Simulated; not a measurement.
Species: the phosphorus ion P4+. Configuration: [Ne] 3s1 (the NIST ground configuration). Calculated with a radial shooting solver on a logarithmic mesh with Libxc functionals: non-relativistic Kohn-Sham, PBEsol, spin-polarised, spherical densities, point nucleus; open shells are filled with parallel spins first.

Local quantities along the radius. ELF = 1/(1 + alpha^2) is the electron localisation function; alpha = (tau - tau_W)/tau_unif compares the Pauli kinetic energy density with that of the uniform gas (summed over spins).

```
   r/bohr * ELF (the largest magnitude, 1, reaches the edge; | marks zero)
 0.003761 |                                                      *
  0.00424 |                                                      *
 0.004781 |                                                      *
  0.00539 |                                                      *
 0.006078 |                                                      *
 0.006853 |                                                      *
 0.007726 |                                                      *
 0.008711 |                                                      *
 0.009822 |                                                      *
  0.01107 |                                                      *
  0.01249 |                                                      *
  0.01408 |                                                      *
  0.01587 |                                                      *
   0.0179 |                                                      *
  0.02018 |                                                      *
  0.02293 |                                                      *
  0.02586 |                                                      *
  0.02916 |                                                      *
  0.03287 |                                                      *
  0.03706 |                                                      *
  0.04179 |                                                      *
  0.04712 |                                                      *
  0.05312 |                                                      *
   0.0599 |                                                      *
  0.06753 |                                                     *
  0.07614 |                                                    *
  0.08585 |                                                   *
   0.0968 |                                               *
   0.1091 |                                        *
   0.1231 |                              *
   0.1387 |                    *
   0.1564 |             *
   0.1764 |           *
   0.1989 |            *
   0.2242 |                 *
   0.2528 |                         *
    0.285 |                                 *
   0.3214 |                                        *
   0.3624 |                                            *
   0.4086 |                                              *
   0.4606 |                                               *
   0.5194 |                                               *
   0.5856 |                                             *
   0.6603 |                                          *
   0.7444 |                                  *
   0.8394 |                      *
   0.9464 |          *
    1.076 |      *
    1.213 |         *
    1.367 |                        *
    1.542 |                                            *
    1.738 |                                                    *
     1.96 |                                                      *
     2.21 |                                                      *
    2.491 |                                                      *
    2.809 |                                                      *
    3.167 |                                                      *
    3.571 |                                                      *
    4.026 |                                                      *
     4.54 |                                                      *
```

On this mesh the ELF has minima near r = 0.18, 1.1 bohr, which separate the shells, and maxima near 0.46 (0.87).

The run behind this took 0.12 s on one thread of Intel Xeon Platinum 8488C. The host was shared with other jobs, which can slow a run.
